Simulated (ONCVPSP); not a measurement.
# Plane-wave convergence, ONCV potential for Am

americium, optimised norm-conserving Vanderbilt (ONCV), made with ONCVPSP 4.0.1 (PBE, scalar-relativistic). Core [Xe] 4f14 5d10, reference 5f7 6s2 6p6 7s2. Waves: 6s+7s: rc 2.30 bohr, ncon 5, nbas 9, qcut 5.9 1/bohr, 2 projectors; 6p: rc 1.70 bohr, ncon 4, nbas 8, qcut 4.7 1/bohr, 2 projectors, debl 0.7 Ha; d scattering state at 0.27 Ha: rc 2.10 bohr, ncon 5, nbas 10, qcut 4 1/bohr, 2 projectors, debl 2.7 Ha; 5f: rc 1.70 bohr, ncon 5, nbas 10, qcut 12 1/bohr, 1 projector. Local part: polynomial inside 1.55 bohr (lpopt 5, dvloc0 3 Ha). Core correction: Teter function fitted to the true core (icmod 2), fcfact 0.45.

In the p channel the program set the typed energies aside and used -0.840, 0.250 Ha. In the d channel the program set the typed energies aside and used 0.050, 2.750 Ha.

Problem. For each optimised wave give the share of its norm inside rc, the residual kinetic energy above qcut (Ha) and the cutoffs (Ha) for errors of 10, 1, 0.1 and 0.01 mHa per electron.

Solution.

| wave | norm inside rc | residual KE | 10 mHa | 1 mHa | 0.1 mHa | 0.01 mHa |
| --- | --- | --- | --- | --- | --- | --- |
| 6s | 0.966 | 5.7e-06 | 10.0 | 12.8 | 15.0 | 17.2 |
| 7s | 0.072 | 2.7e-06 | 7.6 | 11.4 | 14.1 | 16.4 |
| 6p | 0.515 | 5.7e-03 | 9.7 | 37.0 | 67.9 | 78.6 |
| p projector 2 | 0.091 | 2.2e-03 | 7.0 | 13.1 | 54.5 | 93.0 |
| d projector 1 | 0.338 | 3.0e-04 | 3.9 | 5.5 | 17.2 | 69.1 |
| d projector 2 | 0.129 | 3.0e-03 | 6.2 | 18.6 | 96.9 | 109.3 |
| 5f | 0.768 | 1.1e-06 | 41.4 | 49.6 | 56.5 | 62.2 |

The occupied waves need 50 Ha and 68 Ha for 1 and 0.1 mHa. Note: no bound ghost flagged; GHOST(+) flagged for s at 104.9 eV, p at 182.8 eV. 1 of 4 tests not solved or not reliable.

The ONCVPSP run behind this took 5.3 s on one thread (processor not recorded).
